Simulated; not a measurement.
All-electron atom: Rn2+ in [Xe] 4f14 5d9 6s2 6p5 (not the ground configuration). Calculated with a radial shooting solver on a logarithmic mesh with Libxc functionals: Dirac Kohn-Sham, LDA (Slater exchange, Perdew-Wang correlation), spin-unpolarised, spherical densities, finite nucleus; open shells are shared between the two j in proportion to 2j + 1; Fermi nuclear charge, rms radius 5.6915 fm.

Radial electron density D(r) = 4 pi r^2 rho(r):

```
   r/bohr * D(r) (the largest magnitude, 163, reaches the edge; | marks zero)
0.0005839 |  *
0.0006852 |  *
0.0008041 |   *
0.0009361 |    *
 0.001099 |     *
 0.001289 |       *
 0.001513 |         *
 0.001775 |           *
 0.002067 |             *
 0.002425 |                *
 0.002846 |                   *
  0.00334 |                       *
  0.00392 |                           *
   0.0046 |                               *
 0.005355 |                                  *
 0.006284 |                                      *
 0.007374 |                                        *
 0.008654 |                                          *
  0.01016 |                                           *
  0.01182 |                                          *
  0.01387 |                                        *
  0.01628 |                                       *
  0.01911 |                                      *
  0.02242 |                                      *
   0.0261 |                                         *
  0.03063 |                                             *
  0.03594 |                                                  *
  0.04218 |                                                      *
   0.0495 |                                                      *
  0.05763 |                                                   *
  0.06762 |                                              *
  0.07936 |                                           *
  0.09313 |                                             *
   0.1093 |                                                 *
   0.1282 |                                                    *
   0.1493 |                                                 *
   0.1752 |                                        *
   0.2056 |                                *
   0.2413 |                              *
   0.2831 |                                  *
   0.3296 |                                    *
   0.3868 |                                *
   0.4539 |                       *
   0.5327 |               *
   0.6251 |           *
   0.7278 |          *
    0.854 |        *
    1.002 |      *
    1.176 |    *
     1.38 |  *
    1.607 |  *
    1.886 | *
    2.213 |*
    2.597 |*
    3.047 *
    3.576 *
    4.163 *
    4.885 *
    5.733 *
    6.728 *
```

D(r) has 4 maxima, at r = 0.00999, 0.0464, 0.128, 0.324 bohr, and minima at 0.0199, 0.0819, 0.232 bohr, inside which lie 2.05, 10.96, 30.09 electrons.

Run time: the run behind this took 0.26 s on one thread (processor not recorded).
